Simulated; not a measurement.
`BC(O)=[Se]` + `C[NH][GeH3]` → `B[N](C)[GeH3]` + `OC=[Se]` at 700 K and 1 bar (ligand exchange at a B–C bond).

Computed with an electronic-structure code on PBE0-D4/def2-TZVP structures; ΔE is electronic, products minus reactants. CBS: MP2 limit from def2 TZ/QZ plus the TZ coupled-cluster correction, frozen cores. For Ge, Se outer-core shells are correlated without core-valence functions, which leaves a few kJ/mol of doubt a bond. Scalar relativity is left out up to krypton. One conformer a species, not always the lowest. Close contacts that the SMILES don't draw, and that count in the energies: Se···B 2.31 Å in `BC(O)=[Se]`.

```tsv
species	CCSD(T)/CBS energy (Eh)	H − E (kJ/mol)	S (J/(mol·K))
`BC(O)=[Se]`	-2540.48998	164.6	381.4
`C[NH][GeH3]`	-2173.06430	268.1	408.1
`B[N](C)[GeH3]`	-2198.49616	314.6	455.1
`OC=[Se]`	-2515.09992	118.7	327.2
```

H − E and S are ideal-gas, rigid-rotor, harmonic terms from PBE0-D4/def2-TZVP, for one conformer and one mirror image of each species. 1 Eh = 2625.50 kJ/mol, R = 8.31446 J/(mol·K).

Task: By hand: ΔE, ΔH, ΔS and ΔG.

Result: ΔE = (-2198.49616) + (-2515.09992) − (-2540.48998) − (-2173.06430) = -0.04180 Eh = -109.7 kJ/mol. Δ(H − E) = 314.6 + 118.7 − 164.6 − 268.1 = 0.6, so ΔH = -109.1 kJ/mol. ΔS = 455.1 + 327.2 − 381.4 − 408.1 = -7.2 J/(mol·K). ΔG = -109.1 − 700 × (-7.2)/1000 = -104.1 kJ/mol.

Task: By hand: the equilibrium constant, and the temperature at which ΔG would vanish if ΔH and ΔS stayed fixed.

Result: log₁₀ K = −ΔG/(RT ln 10) = 7.8. ΔG = 0 at ΔH/ΔS = 15153 K, far beyond where these terms or the molecules hold.

The number of gas molecules stays the same, so ΔS is small and ΔH decides. A doubt of 5 kJ/mol in ΔE shifts log₁₀ K by 0.4 here. Other conformers and mirror images would add mixing entropy, several J/(mol·K) or more a flexible species. These are equilibria of isolated gas molecules and say nothing of rates. Largest T1 diagnostic: 0.019 (customary marks: 0.02 for closed shells, 0.045 for open ones).

Wall-clock times of runs on species here (5 to 12 atoms): PBE0-D4/def2-TZVP relaxation (4 runs), 9.5 to 31 s each on 2 threads, plus one NVIDIA H100 GPU for one of the runs; PBE0-D4/def2-TZVP vibrational analysis (4 runs), 39 s to 2.8 min each on 2 threads, plus one NVIDIA H100 GPU for one of the runs. They ran on various AMD EPYC and Arm Neoverse processors (where recorded). Some hosts and some GPUs were shared with other jobs. The program was a development build.
